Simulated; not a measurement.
Ideal-gas functions of BrClGeH₄Si, SMILES `[Cl][GeH2][SiH2]Br` at 800 K and 1 bar, from a frequency run at PBE0-D4/def2-TZVP.

Molar mass 220.08 g/mol, point group C1 (symmetry number 1), electronic degeneracy 1, moments of inertia 180.306, 718.75, 831.474 u Å². Harmonic wavenumbers (cm⁻¹, unscaled): 29, 70, 119, 328, 391, 420, 452, 483, 633, 663, 728, 790, 854, 925, 2146, 2164, 2227, 2249.

Use S(trans) = R[1.5 ln M + 2.5 ln T − 1.1517]; rotational temperatures θ = 24.2544 K / I; S(rot) = R[ln(√π/σ · √(T³/θAθBθC)) + 1.5]; for each mode x = 1.438777 ν̃/T, S = R[x/(eˣ − 1) − ln(1 − e⁻ˣ)] and H = RT x/(eˣ − 1); 1 cm⁻¹ = 0.0119627 kJ/mol; R = 8.31446 J/(mol·K).

Q: By hand: the entropy, in J/(mol·K).

A: Translation 196.6. Rotation: θ = 0.1345, 0.0337, 0.0292 K, giving 137.7. Vibration, mode by mode: 32.87, 25.55, 21.15, 12.82, 11.41, 10.84, 10.26, 9.74, 7.67, 7.33, 6.64, 6.06, 5.52, 4.98, 0.87, 0.85, 0.77, 0.75, in all 176.1. Electronic 0.0. Sum 510.4 J/(mol·K).

Q: By hand: H − E and G − E in kJ/mol, counted from the electronic energy.

A: Zero-point energy ½ × 15671 × 0.0119627 = 93.7; thermal vibration 61.8; translation, rotation and pV give 4 RT = 26.6. H − E = 182.1 kJ/mol, and G − E = 182.1 − 800 × 510.4/1000 = -226.2 kJ/mol.

Vibration gives 35 % of the entropy, 79.6 J/(mol·K) of it from the modes under 150 cm⁻¹: soft modes count most, and the harmonic formula is weakest for them. The sum counts one conformer and one mirror image; others add a mixing term.

Wall times of runs on this molecule (8 atoms): PBE0-D4/def2-TZVP relaxation, 37 s; PBE0-D4/def2-TZVP vibrational analysis, 2 min. They ran on 4 threads (processor not recorded). The program was a development build.
